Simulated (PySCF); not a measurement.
Cl3Ge (SMILES [Cl][Ge]([Cl])[Cl]), doublet, geometry from GFN2-xTB, atoms displaced at random by about 0.03 Å a coordinate.

The PySCF input:
```python
from pyscf import gto, scf

mol = gto.Mole()
mol.atom = '''
    Cl   -1.453651   -1.330493   -0.303774
    Ge   -0.028864    0.012098    0.514560
    Cl   -0.401786    1.990214   -0.398821
    Cl    1.898856   -0.627768   -0.297070
'''
mol.basis = '6-31g'
mol.charge = 0
mol.spin = 1
mol.verbose = 4
mol.build()

mf = scf.UHF(mol)
mf.kernel()
g = mf.nuc_grad_method()
grad = g.kernel()
```

Task: What does this run give for the total energy, <S^2>, dipole moment?

Result: 
The total energy comes out as -3453.4998 Eh and the <S^2> is 0.759. The dipole moment is 3.10 D.

These values belong to the state on which the SCF converged, which isn't shown to be the lowest.
